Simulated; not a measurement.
Reactions of BClH5NSi, SMILES `B[SiH](N)Cl`.

Isolated molecules relaxed with PBE0-D4/def2-TZVP; ΔE leaves out vibrations. CCSD(T)/CBS adds triple-zeta CCSD(T) − MP2 to the extrapolated MP2 energy (def2 sets, frozen cores). This one scheme is used for every species. Functionals use def2-TZVPP. For Ge outer-core shells are correlated without core-valence functions, which leaves a few kJ/mol of doubt a bond. Scalar relativity is left out up to krypton. Each species was taken in one conformer, which may not be the lowest. Close contacts that the SMILES don't draw, and that count in the energies: Cl···B 2.18 Å in `B[SiH](N)Cl`.

| reaction | ωB97M-V (eV) | PBE0-D4 (eV) | CCSD/CBS(def2) (eV) |
| --- | --- | --- | --- |
| `B[SiH](N)Cl` + `N[SiH](F)S` → `N[Si@H](F)S[Si@@H](N)Cl` + BH₃ | -0.89 | -0.78 | -0.99 |
| `B[SiH](N)Cl` → `BCl` + `N[SiH]` | 1.46 | 1.70 | 1.41 |
| `B[SiH](N)Cl` + CH₄ → `B[SiH](C)Cl` + NH₃ | 0.68 | 0.70 | 0.53 |
| `B[SiH](N)Cl` + `C=N` → `C=N[SiH](N)Cl` + BH₃ | -0.73 | -0.55 | -0.85 |
| `B[SiH](N)Cl` + PH₃ → `B[SiH](N)P` + HCl | 0.86 | 0.71 | 0.82 |
| `B[SiH](N)Cl` → `BN` + `[SiH]Cl` | 0.82 | 1.06 | 0.80 |
| `B[SiH](N)Cl` + H–F → `B[SiH](N)F` + HCl | -0.40 | -0.25 | -0.55 |
| `B[SiH](N)Cl` + H₂O → `N[SiH](O)Cl` + BH₃ | -1.37 | -1.13 | -1.48 |
| `B[SiH](N)Cl` + H₂ → `B[SiH2]Cl` + NH₃ | 0.46 | 0.48 | 0.26 |
| `B[SiH](N)Cl` + `[NH2][GeH2][OH]` → `[NH2][GeH2][O][SiH](N)Cl` + BH₃ | -1.69 | -1.46 | -1.80 |

(1) Give the CCSD(T)/CBS values in the same order. (An estimate is asked.)

Largest T1 diagnostic: 0.016, for `B[SiH](N)P`.

Results:

(1) Computed: -0.94, 1.48, 0.59, -0.78, 0.78, 0.87, -0.45, -1.38, 0.37, -1.72 eV.

Wall times of runs on species here (2 to 13 atoms): PBE0-D4/def2-TZVPP single point (24 runs), 0.05 to 12 s each on 2 to 4 threads, plus one NVIDIA H100 GPU for 2 of the runs; PBE0-D4/def2-TZVP vibrational analysis (22 runs), 0.15 s to 3.5 min each on 2 to 4 threads. They ran on various AMD EPYC, Arm Neoverse and Intel Xeon processors (where recorded). Some hosts and some GPUs were shared with other jobs. The program was a development build.
